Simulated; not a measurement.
A set of 12 reactions (group exchange), with CCSD(T)/CBS values in kJ/mol:

```json
{"reaction": "`FC(Cl)[TeH]` + `[SiH3]C=S` → `[SiH3][TeH]` + `FC(Cl)C=S`", "ΔE": "-96.5"}
{"reaction": "`O[SiH2]C#[C][GeH3]` + `O[SiH2][SiH3]` → `O[SiH]([SiH3])[GeH3]` + `C#C[SiH2]O`", "ΔE": "0.0"}
{"reaction": "`N[SiH2]N` + `CB/C(F)=C\\O` → `CB[SiH](N)N` + `O/C=C\\F`", "ΔE": "59.1"}
{"reaction": "`FC(F)(F)[O][GeH2][Cl]` + `C[CH2][GeH3]` → `[Cl][GeH2][GeH3]` + `CCOC(F)(F)F`", "ΔE": "54.0"}
{"reaction": "`[AlH2][O][SnH2][SiH3]` + `COC(N)O` → `NC(O)O[SiH3]` + `[CH3][SnH2][O][AlH2]`", "ΔE": "-135.9"}
{"reaction": "`C=[C](C)[AlH2]` + `C=C` → `C=C[C](=C)[AlH2]` + CH₄", "ΔE": "-36.1"}
{"reaction": "`C[O][Ga]([OH])[SH]` + `[SiH3]OCS` → `[OH][Ga]([SH])[O][SiH3]` + `COCS`", "ΔE": "-44.3"}
{"reaction": "`O[SiH](O)S` + CH₄ → `C[SiH](O)S` + H₂O", "ΔE": "102.5"}
{"reaction": "`O[SiH2][SiH](Cl)Cl` + `[CH3][InH][SH]` → `[CH3][In]([SH])[SiH2]O` + `Cl[SiH2]Cl`", "ΔE": "-29.8"}
{"reaction": "`[AlH2][O][GaH2]` + `CC(C)CS` → `S[CH2][GaH2]` + `CC(C)[O][AlH2]`", "ΔE": "123.5"}
{"reaction": "`CC[BH][GeH3]` + `C=O` → `O=C[BH][GeH3]` + `CC`", "ΔE": "0.7"}
{"reaction": "`FCOC(F)C(F)F` + `FC(F)C(F)F` → `FC(F)C(F)C(F)(F)C(F)F` + `OCF`", "ΔE": "-8.7"}
```

Gas-phase electronic energies from the program, PBE0-D4/def2-TZVP geometries. CCSD(T)/CBS adds triple-zeta CCSD(T) − MP2 to the extrapolated MP2 energy (def2 sets, frozen cores). This one scheme is used for every species. Double bonds are as drawn, so ΔE can hold a change between cis and trans. Functionals use def2-TZVPP. B3LYP here is the variant with VWN-RPA as its local correlation; programs differ in this. def2 core potentials past Kr. For Ga, Ge, In, Sn, Te outer-core shells are correlated without core-valence functions, which leaves a few kJ/mol of doubt a bond. Scalar relativity is left out up to krypton. One conformer a species, not always the lowest. Close contacts that the SMILES don't draw, and that count in the energies: Ga···S 2.62 Å in `S[CH2][GaH2]`.

Question: Give the mean, mean absolute and largest difference (level minus CCSD(T)/CBS, kJ/mol) for: r2SCAN-D4, PBE0-D4, B3LYP-D4, ωB97M-V, B2PLYP, PBE, r2SCAN, PBE0, HF/def2-TZVPP, MP2/def2-TZVPP, SCS-MP2/def2-TZVPP, MP2/def2-QZVPP, SCS-MP2/def2-QZVPP, MP2/CBS(def2). (Estimate.)

Answer: the program gave:
```json
{"level": "r2SCAN-D4", "mean": "-1.4", "mean absolute": "6.1", "largest": "-13.2"}
{"level": "PBE0-D4", "mean": "-1.5", "mean absolute": "6.7", "largest": "19.7"}
{"level": "B3LYP-D4", "mean": "1.0", "mean absolute": "4.6", "largest": "9.2"}
{"level": "ωB97M-V", "mean": "0.9", "mean absolute": "2.3", "largest": "8.2"}
{"level": "B2PLYP", "mean": "2.0", "mean absolute": "4.3", "largest": "8.8"}
{"level": "PBE", "mean": "-1.8", "mean absolute": "9.4", "largest": "26.8"}
{"level": "r2SCAN", "mean": "-1.3", "mean absolute": "6.3", "largest": "-14.2"}
{"level": "PBE0", "mean": "-1.0", "mean absolute": "6.9", "largest": "19.6"}
{"level": "HF/def2-TZVPP", "mean": "6.8", "mean absolute": "10.7", "largest": "21.9"}
{"level": "MP2/def2-TZVPP", "mean": "1.4", "mean absolute": "6.0", "largest": "12.2"}
{"level": "SCS-MP2/def2-TZVPP", "mean": "3.3", "mean absolute": "5.8", "largest": "13.8"}
{"level": "MP2/def2-QZVPP", "mean": "0.7", "mean absolute": "5.2", "largest": "-11.2"}
{"level": "SCS-MP2/def2-QZVPP", "mean": "2.7", "mean absolute": "5.2", "largest": "12.5"}
{"level": "MP2/CBS(def2)", "mean": "0.0", "mean absolute": "4.6", "largest": "-11.1"}
```

The largest T1 diagnostic in the set is 0.018, for `O=C[BH][GeH3]` (customary mark 0.02).

CCSD(T)/CBS is a level of theory with its own doubt, and the functionals carry their triple-zeta basis error, so these figures describe this set and don't rank the functionals.

Wall-clock times of runs on species here (3 to 15 atoms): PBE0-D4/def2-TZVPP single point (47 runs), 0.2 to 17 s each on 2 to 4 threads, plus one NVIDIA H100 GPU for 6 of the runs; r2SCAN-D4/def2-TZVPP single point (47 runs), 0.45 to 19 s each on 2 to 4 threads, plus one NVIDIA H100 GPU for 6 of the runs; CCSD(T)/def2-QZVPP single point (8 runs), 1.4 s to 4.8 min each on 2 threads, plus one NVIDIA H100 GPU for 4 of the runs; wB97M-V/def2-TZVPP single point (47 runs), 0.55 to 24 s each on 2 to 4 threads, plus one NVIDIA H100 GPU for 6 of the runs; PBE0-D4/def2-TZVP relaxation (47 runs), 0.8 s to 2.3 min each on 2 to 4 threads, plus one NVIDIA H100 GPU for 7 of the runs; PBE0-D4/def2-TZVP vibrational analysis (34 runs), 0.8 s to 9.6 min each on 2 to 4 threads, plus one NVIDIA H100 GPU for 2 of the runs. They ran on various AMD EPYC, Arm Neoverse and Intel Xeon processors (where recorded). Some hosts and some GPUs were shared with other jobs. The program was a development build.
